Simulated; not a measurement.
All-electron atom: Ds3+ in [Rn] 5f13 6d8 (not the ground configuration).

All-electron calculation, non-relativistic Kohn-Sham, PBE, spin-polarised, spherical densities, point nucleus; open shells are filled with parallel spins first (spin-orbit coupling, left out, can overturn this in heavy ions); relativity is left out, which matters for an element this heavy. Program: a radial shooting solver on a logarithmic mesh with Libxc functionals.

Energy parts (eV):
part                       energy
total                 -1067383.03
kinetic                1067206.96
electron-nucleus      -2526776.90
Hartree                 408022.91
exchange-correlation    -15835.99

Orbitals (lengths in bohr, moments of r in powers of bohr):
orbital,occ.,eigenvalue (eV),<r>,<r^2>,<1/r>
1s up,1,-145630.3,0.01373,0.0002517,109.4
1s down,1,-145630.3,0.01373,0.0002517,109.4
2s up,1,-26227.30,0.05709,0.003815,26.15
2s down,1,-26227.16,0.05709,0.003815,26.15
2p up,3,-25525.83,0.04804,0.002788,26.20
2p down,3,-25525.73,0.04804,0.002788,26.20
3s up,1,-7048.041,0.1402,0.02237,10.46
3s down,1,-7047.644,0.1402,0.02237,10.46
3p up,3,-6691.072,0.1324,0.02024,10.44
3p down,3,-6690.703,0.1324,0.02024,10.44
3d up,5,-6023.653,0.1139,0.01506,10.41
3d down,5,-6023.341,0.1139,0.01506,10.41
4s up,1,-1990.922,0.2901,0.09453,4.909
4s down,1,-1990.722,0.2901,0.09452,4.909
4p up,3,-1815.794,0.2871,0.09322,4.844
4p down,3,-1815.582,0.2871,0.09320,4.844
4d up,5,-1486.614,0.2783,0.08870,4.719
4d down,5,-1486.367,0.2783,0.08869,4.719
4f up,7,-1023.087,0.2569,0.07589,4.539
4f down,7,-1022.750,0.2569,0.07587,4.539
5s up,1,-503.5899,0.5689,0.3609,2.415
5s down,1,-502.5668,0.5688,0.3608,2.415
5p up,3,-427.5450,0.5828,0.3803,2.333
5p down,3,-426.5192,0.5827,0.3802,2.334
5d up,5,-289.5824,0.6164,0.4294,2.158
5d down,5,-288.5473,0.6164,0.4293,2.158
5f up,7,-114.1867,0.7091,0.5824,1.819
5f down,6,-113.1165,0.7087,0.5816,1.820
6s up,1,-103.4183,1.196,1.589,1.090
6s down,1,-102.0733,1.195,1.587,1.092
6p up,3,-78.5217,1.295,1.874,0.9990
6p down,3,-77.1356,1.295,1.873,1.000
6d up,5,-39.5598,1.628,3.009,0.7838
6d down,3,-38.2023,1.637,3.047,0.7808

The highest occupied level is 6d down at -38.202 eV. Summed over all electrons, <r^2> = 56.51 bohr^2, which gives a Langevin (diamagnetic) susceptibility term of -44.8 x 10^-6 cm^3/mol. The spin density at the nucleus is -1.8044 e/bohr^3 (1s -0.0261, 2s -0.2795, 3s -0.3707, 4s -0.2560, 5s -0.0168, 6s -0.8553).

Timing: the run behind this took 0.31 s on one thread (processor not recorded).
